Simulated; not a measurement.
[V(NH3)4(mal)]+ (C3H14N4O4V⁺) was relaxed with PBE-D4 (def2-SVP) in these states: charge +1 triplet, neutral quartet. The geometries follow in no particular order.

A:

```
atom   x (Å)   y (Å)   z (Å)
  V1   0.546   0.342  -0.156
  N2  -0.103   0.322   1.964
  H3   0.413   0.822   2.700
  H4  -0.174  -0.674   2.255
  H5  -1.086   0.659   1.988
  N6   0.837   0.108  -2.323
  H7  -0.101   0.412  -2.632
  H8   0.816  -0.924  -2.366
  H9   1.538   0.457  -2.988
 O10  -1.398   0.732  -0.827
 C11  -2.187   0.024  -0.046
 O12  -2.857   0.492   0.883
 C13  -2.124  -1.506  -0.272
 C14  -0.801  -2.005   0.359
 O15  -0.799  -2.520   1.484
 O16   0.283  -1.726  -0.335
 H17  -2.124  -1.723  -1.358
 H18  -2.977  -1.988   0.235
 N19   2.525  -0.448   0.455
 H20   2.886  -0.304   1.408
 H21   3.339  -0.412  -0.172
 H22   2.132  -1.412   0.409
 N23   0.470   2.558  -0.145
 H24  -0.546   2.504  -0.373
 H25   0.926   3.118  -0.877
 H26   0.565   3.091   0.730
```

B:

```xyz
26

V     0.4132    0.0452   -0.2821
N     0.4241   -0.2282    1.9006
H     1.3123   -0.2706    2.4208
H    -0.0867   -1.0987    2.1392
H    -0.1275    0.5316    2.3417
N     0.2656    0.3123   -2.4374
H    -0.3318    1.1438   -2.5706
H    -0.3016   -0.4828   -2.7723
H     1.0598    0.4074   -3.0861
O    -0.9463    1.3464   -0.1471
C    -1.9300    1.1135    0.7497
O    -2.0460    1.7492    1.7803
C    -2.7830   -0.1109    0.3943
C    -1.8788   -1.3502    0.4362
O    -1.9696   -2.2322    1.2685
O    -0.8867   -1.3074   -0.4805
H    -3.1922    0.0103   -0.6293
H    -3.5979   -0.2217    1.1294
N     1.9571   -1.5365   -0.4773
H     2.6113   -1.6958    0.3033
H     2.5359   -1.5563   -1.3299
H     1.3599   -2.3795   -0.5182
N     1.8864    1.6920   -0.0704
H     1.2576    2.4868    0.1340
H     2.4297    1.9681   -0.9016
H     2.5652    1.6643    0.7049
```

**Question.** Judge from the bond lengths which geometry belongs to which state (an estimate).

**Answer.** A is the neutral quartet (V1–O10 2.093 Å, V1–O16 2.092 Å, C14–O16 1.317 Å); B is the charge +1 triplet (V1–O10 1.887 Å, V1–O16 1.886 Å, C14–O16 1.351 Å).

Time and hardware: of two timed runs behind this (PBE-D4/def2-SVP relaxation; inputs of 26 atoms), the shorter took 35 s of wall time and the longer 47 s, on one NVIDIA H100 GPU, with 2 threads of AMD EPYC 7R13. Launch command: `dft run in.yaml --threads 2 --pin off --events-out ev --progress --plain --max-ram 32768MiB --backend cuda --devices 0, --max-vram 18GiB`. The hosts and some GPUs were shared, and the program was a development build.
